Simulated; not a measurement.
Reactions of C₃H₆GeO (`CC#[C][GeH2][OH]`).

Gas-phase electronic energies from the program, PBE0-D4/def2-TZVP geometries. CCSD(T)/CBS is the MP2 limit (def2-TZVPP, def2-QZVPP) plus CCSD(T) − MP2 in def2-TZVPP, frozen cores. This one scheme is used for every species, atoms too. Open shells (•) are unrestricted, without spin–orbit coupling. Spin–orbit coupling would lower the free atoms: a little for C, O; clearly for Ge. Bonds to Ge are less sure, by a few kJ/mol each and by 10 to 20 or more in all where they break to atoms, as the def2 sets lack core-valence functions. Scalar relativity is left out up to krypton. Each species was taken in one conformer, which may not be the lowest.

Q: Order these by ΔE at CCSD(T)/CBS, lowest first. (Best estimate.)
A. `CC#[C][GeH2][OH]` + CH₃OH → `CC#COC` + `[OH][GeH3]`
B. `CC#[C][GeH2][OH]` + `O[SiH](O)S` → `CS[SiH](O)O` + `C#[C][GeH2][OH]`
C. `CC#[C][GeH2][OH]` + NH₃ → `CC#[C][GeH2][NH2]` + H₂O
D. `CC#[C][GeH2][OH]` + `N=C1O[SiH]1O` → `CO[SiH]1OC1=N` + `C#[C][GeH2][OH]`
E. `CC#[C][GeH2][OH]` → `C#[C][GeH2][OH]` + `[CH2]` (triplet)
F. `CC#[C][GeH2][OH]` + H₂O → `[OH][GeH2][OH]` + `C#CC`
G. `CC#[C][GeH2][OH]` + H₂ → `C#[C][GeH2][OH]` + CH₄
H. `CC#[C][GeH2][OH]` → 3 C• + Ge• + 6 H• + O•

A: G (-39.0 kJ/mol), F (-11.4 kJ/mol), C (+20.7 kJ/mol), B (+39.1 kJ/mol), D (+81.7 kJ/mol), A (+121.1 kJ/mol), E (+464.2 kJ/mol), H (+4255.6 kJ/mol).

Largest T1 diagnostic: 0.016, for `N=C1O[SiH]1O`.

Wall-clock times of runs on species here (2 to 12 atoms): PBE0-D4/def2-TZVPP single point (17 runs), 0.05 to 3.6 s each; MP2/def2-QZVPP single point (9 runs), 5 to 28 s each. They ran on 2 to 4 threads of various AMD EPYC, Arm Neoverse and Intel Xeon processors (where recorded). Some hosts were shared, so the times are rough. The program was a development build.
